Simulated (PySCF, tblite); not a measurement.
Isomers of C7H7OP. Method: GFN2-xTB as coded in tblite; computed harmonic values from a numerical Hessian at the method's own geometry, unscaled. This tight-binding method is rough: wavenumbers can miss measured ones by several per cent, in bad cases by 10 to 20. Modes of hydrogen on phosphorus can be 10 to 20 % off. One conformer each.

Electronic energies: PBE0/pcSseg-1 single points on the GFN2-xTB geometries (PySCF, gas phase).

| SMILES | electronic energy, lowest = 0 (kcal/mol) |
| --- | --- |
| Cc1ccc(C=O)cp1 | 3.5 |
| CC(=O)c1ccpcc1 | 0.0 |
| C#CCPc1ccco1 | 62.4 |
| C#CP(C)c1ccoc1 | 58.2 |

How do GFN2-xTB zero-point energies change the relative energies?

```
        SMILES  ZPE (kcal/mol)  of it from modes above 1550 cm⁻¹  electronic (kcal/mol)  with ZPE, lowest = 0 (kcal/mol)  lowest mode (cm⁻¹)  rings
CC(=O)c1ccpcc1            74.1                              35.1                    0.0                              0.0                  27      1
Cc1ccc(C=O)cp1            73.5                              32.4                    3.5                              2.9                  59      1
C#CP(C)c1ccoc1            72.0                              36.7                   58.2                             56.1                  20      1
  C#CCPc1ccco1            71.3                              35.6                   62.4                             59.6                  25      1
```

The zero-point energies span 2.8 kcal/mol, from `C#CCPc1ccco1` to `CC(=O)c1ccpcc1`. The order is unchanged.

And how do the electronic energies of GFN2-xTB itself compare?

`CC(=O)c1ccpcc1` 0.0; `Cc1ccc(C=O)cp1` 3.9; `C#CP(C)c1ccoc1` 33.1; `C#CCPc1ccco1` 30.2 kcal/mol, lowest = 0. Against the energies above, taken from the same isomer `CC(=O)c1ccpcc1`, the largest difference is 32.2 kcal/mol.

Wall times with 16 atoms in the input, where recorded: PBE0/pcSseg-1 NMR shielding in PySCF (4 runs), 31 to 98 s each. They ran on one thread of various Arm Neoverse and Intel Xeon processors (where recorded). Each time covers all that its run computed. Some hosts were shared with other jobs, which can slow a run.
